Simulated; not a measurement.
Program: an electronic-structure code.

Input:

```yaml
crystal:
  periodic: [false, false, false]
  atoms:
    - { symbol: Si, position_ang: [-0.816366, -0.508068, -0.156958] }
    - { symbol: "N", position_ang: [0.497157, -0.381567, 1.125559] }
    - { symbol: H, position_ang: [-0.396896, -1.751851, -0.884299] }
    - { symbol: H, position_ang: [-2.156613, -0.716044, 0.487371] }
    - { symbol: "N", position_ang: [-0.783791, 1.03583, -0.897878] }
    - { symbol: H, position_ang: [1.477367, -0.009503, 0.423295] }
    - { symbol: Br, position_ang: [2.581554, 0.498002, -0.848642] }
    - { symbol: H, position_ang: [0.331635, 0.344238, 1.837342] }
    - { symbol: H, position_ang: [0.764549, -1.260046, 1.592066] }
    - { symbol: H, position_ang: [0.110864, 1.309481, -1.335719] }
    - { symbol: H, position_ang: [-1.60936, 1.439427, -1.341937] }
magnetization:
  spin_polarized: true
basis:
  gaussian: { orbitals: def2-SVP }
hamiltonian:
  xc: pbe
  dispersion: d4
neb:
  order_check: false
  images: 0
  f_tol: 0.03
  max_iterations: 3
  final_atoms:
    - { symbol: Si, position_ang: [-0.47270515, -0.82781727, -1.3202792] }
    - { symbol: "N", position_ang: [0.89509847, 0.37466521, 2.12632344] }
    - { symbol: H, position_ang: [-1.01846317, -0.96351425, -2.70741128] }
    - { symbol: H, position_ang: [-0.98001272, -1.88270547, -0.38613766] }
    - { symbol: "N", position_ang: [-0.91343968, 0.72409529, -0.69552154] }
    - { symbol: H, position_ang: [1.33731463, 0.01204221, 1.27132389] }
    - { symbol: Br, position_ang: [1.77133168, -1.19513845, -1.46517003] }
    - { symbol: H, position_ang: [0.73545316, 1.38044013, 1.99461855] }
    - { symbol: H, position_ang: [-0.02138294, -0.07886297, 2.22061667] }
    - { symbol: H, position_ang: [-0.76570537, 1.54342527, -1.29293692] }
    - { symbol: H, position_ang: [-0.5673889, 0.91326931, 0.25477407] }
  initial_path:
    images:
      - { positions_ang: [[-0.816366, -0.508068, -0.156958], [0.497157, -0.381567, 1.125559], [-0.396896, -1.751851, -0.884299], [-2.156613, -0.716044, 0.487371], [-0.783791, 1.03583, -0.897878], [1.477367, -0.009503, 0.423295], [2.581554, 0.498002, -0.848642], [0.331635, 0.344238, 1.837342], [0.764549, -1.260046, 1.592066], [0.110864, 1.309481, -1.335719], [-1.60936, 1.439427, -1.341937]] }
      - { positions_ang: [[-0.71284784, -0.48749059, -0.25043066], [0.5153586, -0.38661945, 1.21785623], [-0.32884561, -1.73287917, -0.95934524], [-2.02612748, -0.70626371, 0.42409871], [-0.79397026, 1.06495907, -0.94127585], [1.56351772, -0.06566265, 0.56012473], [2.40654726, 0.36331965, -0.93682204], [0.32613245, 0.35888905, 1.88807601], [0.69559057, -1.25745853, 1.70651961], [0.01518318, 1.40907019, -1.4362031], [-1.66043858, 1.44003515, -1.2723984]] }
      - { positions_ang: [[-0.60932967, -0.46691318, -0.34390332], [0.53356019, -0.3916719, 1.31015346], [-0.26079522, -1.71390735, -1.03439147], [-1.89564197, -0.69648342, 0.36082642], [-0.80414953, 1.09408814, -0.98467371], [1.64966843, -0.1218223, 0.69695445], [2.23154052, 0.22863731, -1.02500207], [0.3206299, 0.37354009, 1.93881001], [0.62663214, -1.25487107, 1.82097322], [-0.08049764, 1.50865938, -1.53668719], [-1.71151717, 1.4406433, -1.2028598]] }
      - { positions_ang: [[-0.50581151, -0.44633577, -0.43737598], [0.55176179, -0.39672435, 1.40245069], [-0.19274483, -1.69493552, -1.10943771], [-1.76515645, -0.68670313, 0.29755413], [-0.81432879, 1.12321721, -1.02807156], [1.73581915, -0.17798194, 0.83378418], [2.05653379, 0.09395496, -1.11318211], [0.31512735, 0.38819114, 1.98954402], [0.55767372, -1.2522836, 1.93542682], [-0.17617847, 1.60824857, -1.63717129], [-1.76259575, 1.44125146, -1.13332121]] }
      - { positions_ang: [[-0.49477606, -0.57349627, -0.73167705], [0.66620735, -0.1395945, 1.64374161], [-0.46798428, -1.45112843, -1.64209557], [-1.50344187, -1.08537058, 0.06965687], [-0.84736575, 0.99017657, -0.91722155], [1.60298431, -0.11464056, 0.97963075], [1.96146642, -0.33574285, -1.23051141], [0.45523595, 0.7189408, 1.99123553], [0.36465483, -0.86114339, 2.03049011], [-0.37268743, 1.5866408, -1.5224265], [-1.36419347, 1.26525741, -0.67062278]] }
      - { positions_ang: [[-0.48374061, -0.70065677, -1.02597812], [0.78065291, 0.11753535, 1.88503252], [-0.74322372, -1.20732134, -2.17475343], [-1.2417273, -1.48403802, -0.15824039], [-0.88040272, 0.85713593, -0.80637154], [1.47014947, -0.05129917, 1.12547732], [1.86639905, -0.76544065, -1.34784072], [0.59534456, 1.04969047, 1.99292704], [0.17163595, -0.47000318, 2.12555339], [-0.5691964, 1.56503303, -1.40768171], [-0.96579118, 1.08926336, -0.20792436]] }
      - { positions_ang: [[-0.47270515, -0.82781727, -1.3202792], [0.89509847, 0.37466521, 2.12632344], [-1.01846317, -0.96351425, -2.70741128], [-0.98001272, -1.88270547, -0.38613766], [-0.91343968, 0.72409529, -0.69552154], [1.33731463, 0.01204221, 1.27132389], [1.77133168, -1.19513845, -1.46517003], [0.73545316, 1.38044013, 1.99461855], [-0.02138294, -0.07886297, 2.22061667], [-0.76570537, 1.54342527, -1.29293692], [-0.5673889, 0.91326931, 0.25477407]] }
```

Launched with:

```bash
$ dft run input.yaml --threads 4 --pin off --max-ram 5120MiB --backend cpu --events-out ev --progress --plain --runs-dir out
```

Problem. What does the program answer?

Solution. The program refused the input.

```
Error: 2 input errors — fix all and re-run
  1. invalid value for `neb.images`: must be ≥ 1; got 0
  2. invalid value for `neb.initial_path`: its number of entries is 7 where neb.images is 0 — a listed band holds both endpoints and every movable image in path order, neb.images + 2 = 2 entries, and is never re-spaced: set neb.images to 5, or list 2 entries
```

Timing: the PBE-D4/def2-SVP path search behind this (11 atoms in its input) lasted 0.04 s of wall time on 4 threads of Arm Neoverse N1. The host was shared, and the program was a development build.
